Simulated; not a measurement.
AlCl3 adduct: PBE0-D4/def2-SVP single points on relaxed structures, gas phase. Binding counts from free atoms in the multiplicity of their measured ground term, without zero-point energy. The structures are stationary points that may keep the symmetry of their start.

| species | atoms | state | geometry | HOMO (eV) | LUMO (eV) | gap (eV) | binding per atom (eV) | point group (within 0.1 Å) |
| --- | --- | --- | --- | --- | --- | --- | --- | --- |
| Al(H2S)Cl3 (AlH2SCl3) | 7 | singlet | PBE0-D4/def2-SVP | -8.55 | -0.76 | 7.79 | 3.14 | Cs |
| Al(H2O)Cl3 (AlCl3OH2) | 7 | singlet | PBE-D4/def2-SVP | -8.62 | -0.45 | 8.17 | 3.50 | Cs |
| Al(NH3)Cl3 (AlNCl3H3) | 8 | singlet | r2SCAN-D4/def2-SVP | -8.28 | -0.10 | 8.18 | 3.49 | – |
| Al(PF3)Cl3 (AlPCl3F3) | 8 | singlet | PBE-D4/def2-SVP | -9.05 | -1.56 | 7.49 | 3.58 | C3v |
| Al(PH3)Cl3 (AlPH3Cl3) | 8 | singlet | PBE-D4/def2-SVP | -8.45 | -0.57 | 7.88 | 3.07 | – |
| Al(SMe2)Cl3 (C2H6AlCl3S) | 13 | singlet | PBE-D4/def2-SVP | -8.42 | -0.09 | 8.32 | 3.72 | – |
| Al(PMe2H)Cl3 (C2H7AlCl3P) | 14 | singlet | PBE-D4/def2-SVP | -8.24 | -0.06 | 8.18 | 3.67 | – |
| Al(py)Cl3 (C5H5AlCl3N) | 15 | singlet | PBE-D4/def2-SVP | -8.06 | -2.62 | 5.44 | 4.72 | – |

The gap (eV) runs from 5.44 (Al(py)Cl3) to 8.32 (Al(SMe2)Cl3).

Cost: 24 of the runs behind this (inputs of 7 to 15 atoms) took 0.55 to 20 s of wall time each (median 4.2 s), on 2 to 4 threads of various AMD EPYC, Arm Neoverse and Intel Xeon processors, plus one NVIDIA H100 GPU for 3 of the runs. The hosts and some GPUs were shared, and the program was a development build.
